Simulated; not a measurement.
Ionisation ladder of arsenic, from As I to As VI. Each ion is in the ground configuration listed by NIST, and IE = E(next ion) - E(this ion). All-electron calculation, Dirac Kohn-Sham, PBE, spin-unpolarised, spherical densities, finite nucleus; open shells fill j = l - 1/2 first; Fermi nuclear charge, rms radius 4.0968 fm. Program: a radial shooting solver on a logarithmic mesh with Libxc functionals.

| species | configuration | IE, Delta-SCF (eV) | -e(HOMO) (eV) | HOMO | IE, NIST (eV) | kind | error (eV) |
|---|---|---|---|---|---|---|---|
| As I | [Ar] 3d10 4s2 4p3 | 8.979 | 5.047 | 4p3/2 | 9.789 | exp. | -0.809 |
| As II | [Ar] 3d10 4s2 4p2 | 18.100 | 13.477 | 4p1/2 | 18.589 | exp. | -0.489 |
| As III | [Ar] 3d10 4s2 4p1 | 27.976 | 22.891 | 4p1/2 | 28.35 | exp. | -0.373 |
| As IV | [Ar] 3d10 4s2 | 50.647 | 44.425 | 4s1/2 | 50.2 | exp. | +0.497 |
| As V | [Ar] 3d10 4s1 | 63.502 | 56.968 | 4s1/2 | 62.8 | exp. | +0.732 |
| As VI | [Ar] 3d10 | 121.30 | 106.91 | 3d5/2 | 121.2 | exp. | +0.1 |

Reference values: NIST Atomic Spectra Database (exp. = measured, semi-emp. = semi-empirical, theory = theoretical value adopted there). Errors are taken from the NIST values before rounding. The ionisation energy per charge of the ion left behind rises most, in proportion, at As VI ([Ar] 3d10), from 12.700 to 20.216 eV. Against the entries that are not theoretical the mean signed error is -1.7 % and the largest -8.3 %. Spin polarisation and multiplet splitting are left out, so open shells lie too high by an amount that depends on their filling.

Beside tabulated values, note that spin-unpolarised runs miss the spin-polarisation part of the exchange energy of open shells.

Timing: 7 timed runs behind this took 0.06 to 2.5 s of wall time each (median 0.07 s), on one thread (processor not recorded).
